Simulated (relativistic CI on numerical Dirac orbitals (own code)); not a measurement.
# Forbidden transitions in Cm⁷⁵⁺

Computed by Dirac-Coulomb-Breit CI, orbitals from a KLI potential per configuration, model QED, unscaled Slater integrals (own radial code, finite nucleus).

CI space (outside the closed core [Ne]): 3s²3p⁶3d³, 3s²3p⁵3d⁴, 3s3p⁶3d⁴, 3s²3p⁶3d²4s, 3s²3p⁶3d²4p, 3s²3p⁶3d²4d, 3s²3p⁵3d³4s, 3s²3p⁶3d²4f, 3s²3p⁵3d³4p, 3s²3p⁶3d4s4p, 3s3p⁶3d³4s, 3s²3p⁶3d²5s, 3s3p⁶3d³4p, 3s²3p⁶3d²5p, 3p⁶3d⁴4p, 3s²3p⁶3d4p4d, 3s²3p⁶3d²5d, 3s²3p⁶3d²5f, 3s3p⁶3d²4s4p, 3p⁶3d⁵, 3p⁵3d⁶, 3p⁵3d⁵4s, 3s²3p⁶3d4s², 3s²3p⁶4s²4p, 3s²3p⁶4s²4d, 3p⁶3d⁴4s, 3p⁵3d⁴4s², 3s²3p⁶3d4s4d, 3s²3p⁶4s4p4d, 3s²3p⁶4s4d², 3s²3p⁵3d4s²4d, 3s²3p⁶3d4p², 3s²3p⁶4s4p², 3s²3p⁶4p³, 3s²3p⁶4p²4d, 3s²3p⁵3d4s4p², 3s3p⁶3d²4s², 3s3p⁶3d4s²4p, 3s3p⁶3d4s²4d. Double excitations out of closed p, d and f shells are left out; levels of such configurations are missing from the list, as are those of other unlisted configurations, and high levels can miss mixing partners. These lack a partner that the ground configuration has and come out too high: 3s²3p⁵3d³4p.

```tsv
λ vac (nm)	Lower	Upper	Type	A (s⁻¹)	gf	Branching (%)
0.33184	3s²3p⁶3d³ ²D3/2 [1]	3s²3p⁶3d²4s ⁴P1/2 [265]	E2	6.91e+10	2.28e-04	25.3
0.33410	3s²3p⁶3d³ ⁴F5/2 [2]	3s²3p⁶3d²4s ⁴F7/2 [269]	E2	5.49e+10	7.35e-04	21.8
0.33487	3s²3p⁶3d³ ⁴P3/2 [3]	3s²3p⁶3d²4s ⁴F7/2 [269]	E2	2.32e+10	3.12e-04	9.2
0.33494	3s²3p⁶3d³ ²D3/2 [1]	3s²3p⁶3d²4s ²F5/2 [264]	E2	8.98e+10	9.06e-04	30.2
0.33513	3s²3p⁶3d³ ²D3/2 [1]	3s²3p⁶3d²4s ⁴F3/2 [263]	E2	2.93e+10	1.98e-04	13.0
0.35441	3s²3p⁶3d³ ⁴F5/2 [2]	3s²3p⁶3d²4s ⁴P1/2 [265]	E2	2.30e+10	8.67e-05	8.4
0.35795	3s²3p⁶3d³ ⁴F5/2 [2]	3s²3p⁶3d²4s ²F5/2 [264]	E2	2.01e+10	2.31e-04	6.7
0.35817	3s²3p⁶3d³ ⁴F5/2 [2]	3s²3p⁶3d²4s ⁴F3/2 [263]	E2	5.41e+10	4.16e-04	24.1
0.35818	3s²3p⁶3d³ ⁴F7/2 [9]	3s²3p⁶3d²4s ⁴F7/2 [269]	E2	3.81e+10	5.86e-04	15.1
0.35883	3s²3p⁶3d³ ⁴P3/2 [3]	3s²3p⁶3d²4s ²F5/2 [264]	E2	7.58e+09	8.78e-05	2.5
0.35884	3s²3p⁶3d³ ⁴F9/2 [10]	3s²3p⁶3d²4s ⁴F7/2 [269]	E2	4.63e+10	7.16e-04	18.4
0.35905	3s²3p⁶3d³ ⁴P3/2 [3]	3s²3p⁶3d²4s ⁴F3/2 [263]	E2	5.06e+10	3.91e-04	22.5
0.35916	3s²3p⁶3d³ ²H9/2 [4]	3s²3p⁶3d²4s ²F5/2 [264]	E2	1.00e+11	1.16e-03	33.6
0.35938	3s²3p⁶3d³ ²G7/2 [5]	3s²3p⁶3d²4s ²F5/2 [264]	E2	5.33e+10	6.19e-04	17.9
0.35961	3s²3p⁶3d³ ²G7/2 [5]	3s²3p⁶3d²4s ⁴F3/2 [263]	E2	4.05e+10	3.14e-04	18.0
0.35980	3s²3p⁶3d³ ²D5/2 [7]	3s²3p⁶3d²4s ⁴P1/2 [265]	E2	1.59e+11	6.18e-04	58.4
0.35986	3s²3p⁶3d³ ⁴P1/2 [6]	3s²3p⁶3d²4s ⁴F3/2 [263]	E2	2.88e+10	2.23e-04	12.8
0.36009	3s²3p⁶3d³ ²H11/2 [12]	3s²3p⁶3d²4s ⁴F7/2 [269]	E2	2.76e+10	4.29e-04	11.0
0.36367	3s²3p⁶3d³ ²D5/2 [7]	3s²3p⁶3d²4s ⁴F3/2 [263]	E2	5.58e+09	4.42e-05	2.5
1.0053	3s²3p⁵3d⁴ ⁴I°15/2 [88]	3s²3p⁵3d⁴ ²I°13/2 [186]	M1	9.07e+09	1.92e-03	41.7
1.0053	3s²3p⁵3d⁴ ⁴G°11/2 [128]	3s²3p⁵3d⁴ ²G°9/2 [231]	M1	9.59e+09	1.45e-03	15.1
1.0105	3s²3p⁵3d⁴ ⁶F°11/2 [86]	3s²3p⁵3d⁴ ⁴F°9/2 [183]	M1	4.18e+09	6.39e-04	4.8
1.0117	3s²3p⁵3d⁴ ²F°7/2 [130]	3s²3p⁵3d⁴ ²F°5/2 [233]	M1	7.69e+09	7.08e-04	7.2
1.0201	3s²3p⁵3d⁴ ²I°13/2 [95]	3s²3p⁵3d⁴ ²I°13/2 [186]	M1	4.84e+09	1.06e-03	22.3
1.0271	3s²3p⁵3d⁴ ⁴F°9/2 [131]	3s²3p⁵3d⁴ ²G°9/2 [231]	M1	4.70e+09	7.44e-04	7.4
1.0272	3s²3p⁵3d⁴ ⁴G°11/2 [93]	3s²3p⁵3d⁴ ⁴F°9/2 [183]	M1	2.88e+09	4.55e-04	3.3
1.0361	3s²3p⁵3d⁴ ⁴F°9/2 [131]	3s²3p⁵3d⁴ ⁴D°7/2 [230]	M1	4.01e+09	5.16e-04	5.9
1.0666	3s²3p⁵3d⁴ ²H°9/2 [109]	3s²3p⁵3d⁴ ⁴F°9/2 [183]	M1	3.17e+09	5.41e-04	3.6
1.0705	3s²3p⁵3d⁴ ²F°7/2 [133]	3s²3p⁵3d⁴ ⁴D°7/2 [230]	M1	4.13e+09	5.67e-04	6.1
1.0758	3s²3p⁵3d⁴ ²D°5/2 [134]	3s²3p⁵3d⁴ ⁴D°7/2 [230]	M1	4.02e+09	5.58e-04	6.0
```

Terms are leading LS components. Brackets give the number of a level in order of energy, since labels repeat. The list gives strong lines, with weight on those to low levels, among the lowest 400 of 3762 levels, so that lines to higher ones, which can be the strongest, are missing. Levels whose partners in the same complex of configurations lie outside the list can be far off, and so can their lines. Rates are taken at the computed energies, electric ones in the length gauge.

At this charge energies of transitions that change n are usually good to better than 1 %, and those within a shell (Δn = 0) to a few per cent.

LS names give the leading component of a level, which can be under half, so a name can repeat, a term be missing and a line seem to break the LS rules.

Cost: the calculation behind this took 2.3 s (wall time) on one thread of AMD EPYC 9R45 (Zen 5). The host was shared with other jobs.
